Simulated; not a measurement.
Computed with an electronic-structure code on PBE0-D4/def2-TZVP structures; ΔE is electronic, products minus reactants. CCSD(T)/CBS is the MP2 limit (def2-TZVPP, def2-QZVPP) plus CCSD(T) − MP2 in def2-TZVPP, frozen cores. This one scheme is used for every species. DFT in def2-TZVPP. B3LYP here is the variant with VWN-RPA as its local correlation; programs differ in this. One conformer a species, not always the lowest.

Reaction (formal exchange of groups at a B–C bond): `C=C(O)B(C)N` + `C=C(F)Cl` → `CB(N)Cl` + `C=C(O)C(=C)F`

Q: Is it downhill or uphill in electronic energy at CCSD(T)/CBS, and by how much? (An estimate is asked.)

A: the program gave: Downhill: ΔE = -1.47 eV.

Q: What do these levels give: B3LYP-D4, B2PLYP, HF/def2-TZVPP, MP2/def2-TZVPP, CCSD/def2-TZVPP, HF/CBS(def2)? (An estimate is asked.)

A: Computed: B3LYP-D4 -1.45, B2PLYP -1.49, HF/def2-TZVPP -1.65, MP2/def2-TZVPP -1.51, CCSD/def2-TZVPP -1.49, HF/CBS(def2) -1.64 eV.

Largest T1 diagnostic among the species: 0.012.

From PBE to PBE0 (25 % exact exchange), in def2-TZVPP and without D4, ΔE moves by −0.08 eV. In def2-TZVPP, CCSD(T) changes the Hartree–Fock value by +0.18 eV (the triples alone add +0.03 eV) and MP2 changes it by +0.14 eV.

Wall-clock times of runs on species here: CCSD(T)/def2-TZVPP single point (4 runs), 10 s to 20 min each. They ran on 2 to 4 threads of various AMD EPYC and Arm Neoverse processors (where recorded), plus one NVIDIA H100 GPU for one of the runs. Some shared hosts and GPUs; development build.
